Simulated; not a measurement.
`[CH3][Al]([CH3])[TeH]` + `O[CH2][GaH2]` → `CO[CH2][GaH2]` + `[CH3][AlH][TeH]`  (substitution at a C–Al bond)

Program: an electronic-structure code. Geometries: PBE0-D4/def2-TZVP. ΔE: electronic, gas phase. CBS: MP2 limit from def2 TZ/QZ plus the TZ coupled-cluster correction, frozen cores. Functionals use def2-TZVPP. Elements past krypton have def2 core potentials. For Ga, Te outer-core shells are correlated without core-valence functions, which leaves a few kJ/mol of doubt a bond. Scalar relativity is left out up to krypton. Each species was taken in one conformer, which may not be the lowest.

`[CH3][Al]([CH3])[TeH]`:

Z-matrix (Å, degrees):
```
C
Al 1 1.950
H 1 1.095 2 110.7
H 1 1.095 2 110.3 3 -117.9
H 1 1.092 2 113.0 3 121.4
C 2 1.951 1 123.5 3 52.8
Te 2 2.542 1 119.9 3 -127.4
H 6 1.092 2 113.1 1 177.7
H 6 1.095 2 110.6 1 56.5
H 6 1.095 2 110.5 1 -61.4
H 7 1.657 2 91.7 1 0.5
```

`O[CH2][GaH2]`:

Z-matrix (Å, degrees):
```
C
Ga 1 1.994
O 1 1.431 2 100.1
H 1 1.096 2 112.8 3 -118.5
H 1 1.096 2 112.7 3 118.4
H 2 1.572 1 119.9 3 -88.1
H 2 1.572 1 119.9 3 88.1
H 3 0.960 1 109.4 2 179.7
```

`CO[CH2][GaH2]`:

Z-matrix (Å, degrees):
```
C
O 1 1.403
H 1 1.091 2 107.8
H 1 1.098 2 111.1 3 119.6
H 1 1.099 2 111.1 3 -119.5
C 2 1.419 1 113.1 3 179.9
Ga 6 1.992 2 99.8 1 180.0
H 6 1.099 2 110.7 1 59.7
H 6 1.099 2 110.7 1 -59.7
H 7 1.571 6 119.6 2 85.6
H 7 1.571 6 119.9 2 -90.2
```

`[CH3][AlH][TeH]`:

```xyz
8

C    -0.951    0.902   -0.620
Al    0.553    0.009    0.236
Te    0.362   -2.467    0.734
H    -1.322    1.716    0.011
H    -1.785    0.229   -0.828
H    -0.638    1.355   -1.567
H     1.897    0.742    0.643
H     1.884   -2.487    1.390
```

```csv
species,r2SCAN0-D4 energy (Eh)
`[CH3][Al]([CH3])[TeH]`,-590.96164
`O[CH2][GaH2]`,-2041.08101
`CO[CH2][GaH2]`,-2080.36902
`[CH3][AlH][TeH]`,-551.64246
```

**Question.** Work out ΔE.

**Answer.** ΔE = (-2080.36902) + (-551.64246) − (-590.96164) − (-2041.08101) = 0.03117 Eh = +0.85 eV. CCSD(T)/CBS gives +0.86 eV.

Largest T1 diagnostic among the species: 0.012.

In def2-TZVPP, CCSD(T) changes the Hartree–Fock value by +0.13 eV (the triples alone add +0.01 eV) and MP2 changes it by +0.19 eV. At CCSD(T), def2-SVP lies −0.26 eV from the extrapolated value and def2-TZVPP −0.05 eV.

Wall times of runs on species here (8 to 11 atoms): PBE0-D4/def2-TZVPP single point (4 runs), 1.9 to 3.1 s each; CCSD(T)/def2-SVP single point (4 runs), 2.4 to 7 s each; r2SCAN0-D4/def2-TZVPP single point (4 runs), 2.8 to 6 s each; PBE0-D4/def2-TZVP relaxation (4 runs), 19 to 38 s each; CCSD(T)/def2-TZVPP single point (4 runs), 33 s to 3 min each; PBE0-D4/def2-TZVP vibrational analysis (4 runs), 64 s to 2.5 min each. They ran on 2 to 4 threads of various Arm Neoverse and Intel Xeon processors. The hosts were shared, and the program was a development build.
